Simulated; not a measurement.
Values are calculated unless marked as measured or tabulated.
Species: the uranium ion U54+. Configuration: [Kr] 4d2.

Code: a radial shooting solver on a logarithmic mesh with Libxc functionals. Model: scalar-relativistic Kohn-Sham, SCAN, spin-polarised, spherical densities, finite nucleus; open shells are filled with parallel spins first (spin-orbit coupling, left out, can overturn this in heavy ions); meta-GGA in the generalised Kohn-Sham scheme; Fermi nuclear charge, rms radius 5.8571 fm.

Energy parts (eV):
| part | energy |
|---|---|
| total | -700758.05 |
| kinetic | 833156.60 |
| electron-nucleus | -1655936.67 |
| Hartree | 131651.42 |
| exchange-correlation | -9629.40 |

Orbitals (lengths in bohr, moments of r in powers of bohr; <r^-3> diverges for s and p1/2):
orbital,occ.,eigenvalue (eV),<r>,<r^-3>,<r^2>,<r^4>
1s up,1,-118975.1,0.01366,-,0.0002620,1.962e-07
1s down,1,-118974.9,0.01366,-,0.0002620,1.962e-07
2s up,1,-24659.25,0.05726,-,0.003904,0.00002672
2s down,1,-24656.39,0.05726,-,0.003904,0.00002672
2p up,3,-20990.50,0.05334,47590,0.003488,0.00002428
2p down,3,-20987.74,0.05334,47600,0.003488,0.00002428
3s up,1,-8321.510,0.1460,-,0.02440,0.0008914
3s down,1,-8319.775,0.1460,-,0.02439,0.0008902
3p up,3,-7289.641,0.1495,11950,0.02592,0.001040
3p down,3,-7287.566,0.1495,11950,0.02590,0.001038
3d up,5,-6419.010,0.1356,1330,0.02138,0.0007806
3d down,5,-6415.829,0.1356,1329,0.02137,0.0007792
4s up,1,-3892.368,0.2936,-,0.09697,0.01303
4s down,1,-3880.840,0.2937,-,0.09704,0.01306
4p up,3,-3512.171,0.3071,4018,0.1067,0.01597
4p down,3,-3500.942,0.3072,4012,0.1068,0.01601
4d up,2,-3163.140,0.3044,443.4,0.1060,0.01629

The highest occupied level is 4d up at -3163.1 eV. The electron density at the nucleus is 6.766e+06 e/bohr^3 (large components only).

Empty levels of this run are not shown, since the potential may be unsettled where no density lies.

Cost: the calculation behind this took 0.23 s of wall time on one thread (processor not recorded).
